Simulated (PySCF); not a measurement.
# NMR parameters of Cu(NCMe)Br

Cu(NCMe)Br, C2H3BrCuN.

Geometry (Å), atoms numbered from 1 in this order:
```xyz
8

Cu   -0.0120    0.0844   -2.7073
N     0.0150    0.0057   -0.8551
C     0.0269   -0.0279    0.2997
C     0.0376   -0.0728    1.7455
H     0.2946    0.9172    2.1496
H     0.7793   -0.8067    2.0930
H    -0.9555   -0.3641    2.1175
Br   -0.0477    0.1784   -4.9266
```

GIAO calculations in PySCF on the PBE0-D3(BJ)/def2-SVP structure: isolated species, non-relativistic, equivalent atoms averaged; basis pcSseg-1 (pcSseg-2 on Cu).

(1) Give the isotropic shieldings (ppm) with B3LYP, PBE, PBE0.

(2) And the chemical shifts, against references computed in the same way?

(3) Which part of the shielding of Br8 depends on the functional?

(4) What couplings does PBE/pcJ-1 (pcSseg-1 on Br, pcSseg-1 on Cu) give?

Answers

(1) 
```
             atoms                       environment  B3LYP    PBE   PBE0
               Br8              bromine bonded to Cu   3034   2953   3065
               Cu1                Cu bonded to Br, N    952    759   1015
                N2          nitrogen bonded to C, Cu   33.3   45.4   36.7
                C3             carbon bonded to C, N   67.9   77.9   70.3
                C4           carbon bonded to C, 3 H  178.3  178.9  182.9
          H5/H6/H7  hydrogen on a carbon bonded to C  29.16  29.01  29.03
HOMO–LUMO gap (eV)                                 –   4.80   3.25   5.31
```

(2) 
```tsv
atoms	nucleus, reference	B3LYP	PBE	PBE0
Br8	$^{79}$Br, HBr	-490	-401	-481
N2	$^{15}$N, NH3	230.3	219.6	229.0
C3	$^{13}$C, TMS	111.3	102.1	114.1
C4	$^{13}$C, TMS	0.9	1.2	1.5
H5/H6/H7	$^{1}$H, TMS	2.22	2.19	2.24
```

(3) Diamagnetic: B3LYP 3123, PBE 3122, PBE0 3123 ppm; paramagnetic: B3LYP -89, PBE -169, PBE0 -58 ppm. The diamagnetic part, set mainly by inner electrons, hardly moves; the paramagnetic part goes with low-lying magnetically allowed excitations and carries the spread.

(4) $^{1}J$(C4,H5) = 132.3, $^{1}J$(C3,C4) = 64.6, $^{1}J$(N2,C3) = -34.2, $^{2}J$(H5,H6) = -16.1, $^{2}J$(C3,H5) = -8.6 Hz (averaged over equivalent pairs; isotopes $^{13}$C, $^{1}$H, $^{15}$N).

Relativistic effects, spin–orbit coupling among them, are left out; they matter for Br and for the light atoms bonded to it. Experimental scales use liquid or dissolved standards, which lie at an offset from isolated NH3 (liquid NH3: subtract about 20 ppm). Unscaled 15N shifts of sp2 nitrogen come out 20 to 40 ppm too high even then.

Time and hardware: 4 timed runs behind this (inputs of 8 atoms) needed 38 to 63 s of wall time each, on one thread of Arm Neoverse N1. Among them: B3LYP/pcSseg-1 Cu:pcSseg-2 NMR shielding, 38 s; PBE/pcSseg-1 Cu:pcSseg-2 NMR shielding, 50 s; PBE0/pcSseg-1 Cu:pcSseg-2 NMR shielding, 59 s. The times give a sense of scale, and aren't a controlled comparison. The hosts were shared, so the times are rough.
